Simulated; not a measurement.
Reaction (formal exchange of groups at the Al–C bond): `CO[CH2][AlH][OH]` + `C#CC[SeH]` → `[OH][AlH][CH2][SeH]` + `C#CCOC`

Isolated molecules relaxed with PBE0-D4/def2-TZVP; ΔE leaves out vibrations. CBS: MP2 limit from def2 TZ/QZ plus the TZ coupled-cluster correction, frozen cores. Functionals use def2-TZVPP. B3LYP here is the variant with VWN-RPA as its local correlation; programs differ in this. HSE06 is defined as in plane-wave codes. For Se outer-core shells are correlated without core-valence functions, which leaves a few kJ/mol of doubt a bond. Scalar relativity is left out up to krypton. One conformer a species, not always the lowest. Close contacts that the SMILES don't draw, and that count in the energies: Se···Al 2.72 Å in `[OH][AlH][CH2][SeH]`.

| level | ΔE (kJ/mol) | difference from CCSD(T)/CBS |
| --- | --- | --- |
| PBE-D4 | -35.3 | 5.7 |
| B97M-V | -37.6 | 3.4 |
| PBE0-D4 | -38.9 | 2.1 |
| B3LYP-D4 | -31.5 | 9.5 |
| r2SCAN0-D4 | -42.9 | -1.9 |
| ωB97M-V | -37.0 | 4.0 |
| B2PLYP | -36.0 | 5.0 |
| BLYP | -29.4 | 11.6 |
| r2SCAN | -41.5 | -0.5 |
| PBE0 | -39.7 | 1.3 |
| B3LYP | -32.9 | 8.1 |
| r2SCANh | -42.2 | -1.2 |
| HSE06 | -39.8 | 1.2 |
| RPA@PBE/def2-TZVPP | -37.8 | 3.2 |
| HF/def2-SVP | -39.0 | 2.0 |
| HF/def2-TZVPP | -38.8 | 2.2 |
| CCSD(T)/CBS | -41.0 | 0 |

What do rigid-rotor, harmonic-oscillator terms from PBE0-D4/def2-TZVP frequencies (298.15 K, 1 bar) make of the CCSD(T)/CBS value? (An estimate is asked.)

The calculation gave: ΔZPE = +0.6 kJ/mol, ΔH = -40.5 kJ/mol, ΔS = -7 J/(mol·K), ΔG = -38.6 kJ/mol.

Largest T1 diagnostic among the species: 0.012.

Leaving LDA and LC-ωPBE aside and taking each functional with its dispersion term where it has one, the values, not all of them listed here, spread over 15.4 kJ/mol, from r2SCAN0-D4 to BLYP-D4. From BLYP to BHLYP (50 % exact exchange), in def2-TZVPP and without D4, ΔE moves by −6.8 kJ/mol.

CCSD(T)/CBS has its own doubt, a few kJ/mol and more with outer-core shells, so smaller differences from it don't rank the levels.

Wall-clock times of runs on species here (8 to 12 atoms): BLYP-D4/def2-TZVPP single point (4 runs), 1.6 to 2.6 s each; PBE0-D4/def2-TZVPP single point (4 runs), 2 to 3.7 s each; B3LYP-D4/def2-TZVPP single point (4 runs), 3.3 to 5.5 s each; B97M-V/def2-TZVPP single point (4 runs), 4.9 to 13 s each; PBE0-D4/def2-TZVP relaxation (4 runs), 17 to 28 s each; PBE0-D4/def2-TZVP vibrational analysis (4 runs), 1.9 to 2.4 min each. They ran on 2 to 4 threads of Arm Neoverse V1 or Intel Xeon Platinum 8581C (where recorded). Some hosts were shared with other jobs. The program was a development build.
